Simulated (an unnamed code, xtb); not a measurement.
## Ranking isomers of C3H4BrF

12 gas-phase structures of C3H4BrF, from a drawn sample of its isomers (lower ones may exist). Each was relaxed with GFN2-xTB; where two conformers were screened, the lower at r2SCAN-D4/def2-SVP//GFN2-xTB is listed:

A. `C/C(F)=C/Br`, a singlet
B. `FC/C=C\Br`, a singlet
C. `C=C(Br)CF`, a singlet
D. `F/C=C\CBr`, a singlet
E. `FC1(Br)CC1`, a singlet
F. `C/C=C(\F)Br`, a singlet
G. `C=C[C@H](F)Br`, a singlet
H. `FC/C=C/Br`, a singlet
I. `C/C=C(/F)Br`, a singlet
J. `C/C(F)=C\Br`, a singlet
K. `F[C@@H]1C[C@@H]1Br`, a singlet
L. `C=C(F)CBr`, a singlet

**Question.** Estimate their order in r2SCAN-D4/def2-SVP//GFN2-xTB energy at these geometries, lowest first.

**Answer.** Calculated order at r2SCAN-D4/def2-SVP//GFN2-xTB: A (0.000), J (0.022), F (0.117), I (0.127), D (0.149), L (0.156), G (0.231), C (0.243), H (0.309), B (0.348), E (0.449), K (0.562) eV. Less than 1 kcal/mol parts A and J; F and I; I and D; D and L; G and C; H and B, so the order within those pairs means little.

Energies above the lowest of each column, in eV; the last columns are at r2SCAN-D4/def2-SVP geometries and were run for some of them only (a dash: not run or not comparable):

```json
{"structure": "A", "GFN2-xTB": "0.101", "HF/STO-3G": "0.022", "r2SCAN-D4/def2-SVP//GFN2-xTB": "0.000", "r2SCAN-D4/def2-SVP": "0.000", "CCSD(T)/def2-SVP + ΔMP2/def2-TZVPP": "0.000"}
{"structure": "J", "GFN2-xTB": "0.000", "HF/STO-3G": "0.056", "r2SCAN-D4/def2-SVP//GFN2-xTB": "0.022", "r2SCAN-D4/def2-SVP": "0.023", "CCSD(T)/def2-SVP + ΔMP2/def2-TZVPP": "0.017"}
{"structure": "F", "GFN2-xTB": "0.112", "HF/STO-3G": "0.000", "r2SCAN-D4/def2-SVP//GFN2-xTB": "0.117", "r2SCAN-D4/def2-SVP": "0.115", "CCSD(T)/def2-SVP + ΔMP2/def2-TZVPP": "0.136"}
{"structure": "I", "GFN2-xTB": "0.087", "HF/STO-3G": "0.013", "r2SCAN-D4/def2-SVP//GFN2-xTB": "0.127", "r2SCAN-D4/def2-SVP": "0.119", "CCSD(T)/def2-SVP + ΔMP2/def2-TZVPP": "0.141"}
{"structure": "D", "GFN2-xTB": "0.214", "HF/STO-3G": "0.323", "r2SCAN-D4/def2-SVP//GFN2-xTB": "0.149", "r2SCAN-D4/def2-SVP": "0.143", "CCSD(T)/def2-SVP + ΔMP2/def2-TZVPP": "–"}
{"structure": "L", "GFN2-xTB": "0.223", "HF/STO-3G": "0.332", "r2SCAN-D4/def2-SVP//GFN2-xTB": "0.156", "r2SCAN-D4/def2-SVP": "0.083", "CCSD(T)/def2-SVP + ΔMP2/def2-TZVPP": "0.020"}
{"structure": "G", "GFN2-xTB": "0.408", "HF/STO-3G": "0.528", "r2SCAN-D4/def2-SVP//GFN2-xTB": "0.231", "r2SCAN-D4/def2-SVP": "–", "CCSD(T)/def2-SVP + ΔMP2/def2-TZVPP": "–"}
{"structure": "C", "GFN2-xTB": "0.226", "HF/STO-3G": "0.474", "r2SCAN-D4/def2-SVP//GFN2-xTB": "0.243", "r2SCAN-D4/def2-SVP": "–", "CCSD(T)/def2-SVP + ΔMP2/def2-TZVPP": "–"}
{"structure": "H", "GFN2-xTB": "0.218", "HF/STO-3G": "0.436", "r2SCAN-D4/def2-SVP//GFN2-xTB": "0.309", "r2SCAN-D4/def2-SVP": "–", "CCSD(T)/def2-SVP + ΔMP2/def2-TZVPP": "–"}
{"structure": "B", "GFN2-xTB": "0.229", "HF/STO-3G": "0.488", "r2SCAN-D4/def2-SVP//GFN2-xTB": "0.348", "r2SCAN-D4/def2-SVP": "–", "CCSD(T)/def2-SVP + ΔMP2/def2-TZVPP": "–"}
{"structure": "E", "GFN2-xTB": "0.176", "HF/STO-3G": "0.158", "r2SCAN-D4/def2-SVP//GFN2-xTB": "0.449", "r2SCAN-D4/def2-SVP": "–", "CCSD(T)/def2-SVP + ΔMP2/def2-TZVPP": "–"}
{"structure": "K", "GFN2-xTB": "0.278", "HF/STO-3G": "0.311", "r2SCAN-D4/def2-SVP//GFN2-xTB": "0.562", "r2SCAN-D4/def2-SVP": "–", "CCSD(T)/def2-SVP + ΔMP2/def2-TZVPP": "–"}
```

CCSD(T)/def2-SVP + ΔMP2/def2-TZVPP puts A lowest of those it was run on, with J and L within 1 kcal/mol; HF/STO-3G picks F. CCSD(T)/def2-SVP + ΔMP2/def2-TZVPP orders those it was run on as A (0.000), J (0.017), L (0.020), F (0.136), I (0.141) eV. Less than 1 kcal/mol parts A and J; J and L; F and I, so the order within those pairs means little. Flexible structures stand in one conformer each, not always the lowest. Frequencies (r2SCAN-D4/def2-SVP) were run for A, F, I, J, L alone. ΔMP2 is the change of the MP2 energy from the smaller to the larger basis.

Over these structures GFN2-xTB departs from r2SCAN-D4/def2-SVP//GFN2-xTB by 0.104 eV on average once a common shift is removed. The r2SCAN-D4/def2-SVP//GFN2-xTB energy: about 2.1 s on a shared host (unnamed code).

Hardware for the timed runs behind this: 2 threads of Intel Xeon at 2.7 GHz. The machines were shared with other jobs. The unnamed code was a development build.
